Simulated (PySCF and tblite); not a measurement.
Values are calculated unless marked as measured or tabulated.
C7H8, numbered as in [CH:1]#[C:2][C@@H:3]1[CH:4]=[CH:5][CH2:6][CH2:7]1.

Conformers came from 60 starts (ETKDG and KDG, MMFF94s, GFN2-xTB); geometries are GFN2-xTB. Weights use PBE0-D3(BJ)/def2-SVP (IEF-PCM, tetrahydrofuran) energies plus GFN2-xTB zero-point and thermal terms (modes under about 100 cm⁻¹ blended into free rotors). Symmetry numbers and mirror images are counted. Conformers within 2.5 kcal/mol (GFN2-xTB free energy) were kept, 3 at most. GIAO shieldings: mPW1PW91/pcSseg-1 (IEF-PCM, tetrahydrofuran). Shifts are against TMS (¹H), TMS (¹³C) at the same level; of two unlike H on one atom, a is the less shielded. Run with PySCF (density fitting) and tblite.

The 5-ring runs over atoms 3–4–5–6–7.

```tsv
conformer	shape	symmetry	E(GFN2) kcal/mol	E(DFT) kcal/mol
1	5-ring envelope (ring torsions 0, 12, -18, 18, -12°)	C1	0.00	0.00
2	5-ring envelope (ring torsions -1, -11, 17, -18, 12°)	C1	0.01	0.24
```

Problem. How much do the weights at 298.15 K and the averaged shift of H7a depend on how the conformers are weighted?

Solution. 
```tsv
weighting	1 (%)	2 (%)	δ (ppm)	rms dipole (D)
DFT energy with thermal terms, symmetry and mirror images (full scheme)	62	38	2.43	1.15
DFT energy with symmetry and mirror images	60	40	2.43	1.14
bare DFT energy	60	40	2.43	1.14
GFN2-xTB energy with symmetry and mirror images	50	50	2.41	1.13
GFN2-xTB free energy	52	48	2.41	1.13
leading conformer alone	100	0	2.51	1.21
equal weights	50	50	2.41	1.13
```

The largest departure from the full scheme, 0.08 ppm, comes with: leading conformer alone.

Cost: the run behind this (15 atoms in its input) took 1.8 min of wall time on one thread of Arm Neoverse V1. The host was shared with other jobs.
